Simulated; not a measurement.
All-electron atom: the uranium ion U+ in [Rn] 5f3 7s1 7p1 (not the ground configuration). All-electron calculation, Dirac Kohn-Sham, PBE, spin-unpolarised, spherical densities, finite nucleus; open shells fill j = l - 1/2 first; Fermi nuclear charge, rms radius 5.8571 fm. Program: a radial shooting solver on a logarithmic mesh with Libxc functionals.

Unscreened Slater integrals over Kohn-Sham orbitals (hartree). Large and small components are both included. Empty in this configuration: 5f7/2.

integral            value
F0(7p1/2,7p1/2)   0.20326
F0(7p1/2,7s1/2)   0.22020
G1(7p1/2,7s1/2)   0.14330
F0(7p1/2,5f5/2)   0.25751
G2(7p1/2,5f5/2)  0.015251
F0(7p1/2,6p3/2)   0.25137
G2(7p1/2,6p3/2)  0.016929
F0(7p1/2,5f7/2)   0.25688
G4(7p1/2,5f7/2)  0.014235
F0(7s1/2,7s1/2)   0.24464
F0(7s1/2,5f5/2)   0.30504
G3(7s1/2,5f5/2)  0.023196
F0(7s1/2,6p3/2)   0.29586
G1(7s1/2,6p3/2)  0.035447
F0(7s1/2,5f7/2)   0.30406
G3(7s1/2,5f7/2)  0.024700
F0(5f5/2,5f5/2)   0.63669
F2(5f5/2,5f5/2)   0.31081
F4(5f5/2,5f5/2)   0.20049
F0(5f5/2,6p3/2)   0.53093
F2(5f5/2,6p3/2)   0.24131
G2(5f5/2,6p3/2)   0.16981
G4(5f5/2,6p3/2)   0.12356
F0(5f5/2,5f7/2)   0.62773
F2(5f5/2,5f7/2)   0.30587
F4(5f5/2,5f7/2)   0.19712
G2(5f5/2,5f7/2)   0.30556
G4(5f5/2,5f7/2)   0.19696
G6(5f5/2,5f7/2)   0.14361
F0(6p3/2,6p3/2)   0.48083
F2(6p3/2,6p3/2)   0.26311
F0(6p3/2,5f7/2)   0.52611
F2(6p3/2,5f7/2)   0.24192
G2(6p3/2,5f7/2)   0.17428
G4(6p3/2,5f7/2)   0.12615
F0(5f7/2,5f7/2)   0.61910
F2(5f7/2,5f7/2)   0.30131
F4(5f7/2,5f7/2)   0.19405
F6(5f7/2,5f7/2)   0.14143

The run behind this needed 0.24 s (wall time) on one thread (processor not recorded).
